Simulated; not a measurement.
`O[BH][AlH2]` + `[NH2][GaH2]` → `OB[NH][GaH2]` + `[AlH3]`  (cleavage of the B–Al bond)

Computed with an electronic-structure code on PBE0-D4/def2-TZVP structures; ΔE is electronic, products minus reactants. CCSD(T)/CBS adds triple-zeta CCSD(T) − MP2 to the extrapolated MP2 energy (def2 sets, frozen cores). This one scheme is used for every species. DFT in def2-TZVPP. B3LYP here is the variant with VWN-RPA as its local correlation; programs differ in this. HSE06 is defined as in plane-wave codes. For Ga outer-core shells are correlated without core-valence functions, which leaves a few kJ/mol of doubt a bond. Scalar relativity is left out up to krypton. Each species was taken in one conformer, which may not be the lowest. Close contacts that the SMILES don't draw, and that count in the energies: Ga···O 2.21 Å in `OB[NH][GaH2]`.

```tsv
level	ΔE (kJ/mol)	difference from CCSD(T)/CBS
LDA (SPW92)	-142.6	-3.2
PBE-D4	-124.8	14.6
revPBE-D4	-125.3	14.1
BLYP-D4	-128.9	10.5
r2SCAN-D4	-142.3	-2.9
B97M-V	-153.6	-14.2
PBE0-D4	-134.9	4.5
B3LYP-D4	-137.0	2.4
r2SCANh-D4	-144.5	-5.1
r2SCAN0-D4	-147.4	-8.0
HSE06-D4	-134.6	4.8
BHLYP-D4	-148.3	-8.9
CAM-B3LYP-D4	-143.4	-4.0
ωB97X-V	-139.8	-0.4
ωB97M-V	-146.0	-6.6
B2PLYP	-139.2	0.2
PBE-QIDH	-145.8	-6.4
PBE	-120.8	18.6
revPBE	-112.3	27.1
BLYP	-119.8	19.6
r2SCAN	-141.4	-2.0
r2SCANh	-143.5	-4.1
r2SCAN0	-146.3	-6.9
HSE06	-131.4	8.0
BHLYP	-143.4	-4.0
CAM-B3LYP	-140.0	-0.6
RPA@PBE/def2-TZVPP	-139.8	-0.4
HF/def2-SVP	-161.7	-22.3
MP2/def2-SVP	-164.0	-24.6
CCSD/def2-SVP	-154.4	-15.0
CCSD(T)/def2-SVP	-154.7	-15.3
SCS-MP2/def2-TZVPP	-149.2	-9.8
CCSD/def2-TZVPP	-144.4	-5.0
CCSD(T)/def2-TZVPP	-144.7	-5.3
HF/def2-QZVPP	-147.3	-7.9
MP2/def2-QZVPP	-149.0	-9.6
SCS-MP2/def2-QZVPP	-145.9	-6.5
HF/CBS(def2)	-147.2	-7.8
MP2/CBS(def2)	-147.1	-7.7
CCSD/CBS(def2)	-139.1	0.3
CCSD(T)/CBS	-139.4	0
```

Largest T1 diagnostic among the species: 0.014.

The D4 term adds −6.6 kJ/mol with B3LYP and −3.4 kJ/mol with PBE0; it sums over pairs of atoms, weighted by their polarisabilities, and B3LYP, whose exchange is more repulsive, gets the larger term. From r2SCAN to r2SCAN0 (25 % exact exchange), in def2-TZVPP and without D4, ΔE moves by −4.9 kJ/mol. At CCSD(T), def2-SVP lies −15.3 kJ/mol from the extrapolated value and def2-TZVPP −5.3 kJ/mol.

CCSD(T)/CBS has its own doubt, a few kJ/mol and more with outer-core shells, so smaller differences from it don't rank the levels.

Wall-clock times of runs on species here (4 to 9 atoms): HSE06-D4/def2-TZVPP single point, 0.4 s on 2 threads; PBE-D4/def2-TZVPP single point (4 runs), 0.4 to 3.4 s each on 2 to 4 threads; B3LYP-D4/def2-TZVPP single point (4 runs), 0.5 to 6.5 s each on 2 to 4 threads; r2SCAN-D4/def2-TZVPP single point (4 runs), 0.7 to 7 s each on 2 to 4 threads; CCSD(T)/def2-TZVPP single point (4 runs), 0.85 s to 2.2 min each on 2 to 4 threads; CCSD(T)/def2-QZVPP single point (2 runs), 4.9 to 34 s each on 2 to 4 threads. They ran on AMD EPYC 9R45 or Arm Neoverse V2 (where recorded). Some hosts were shared, so the times are rough. The program was a development build.
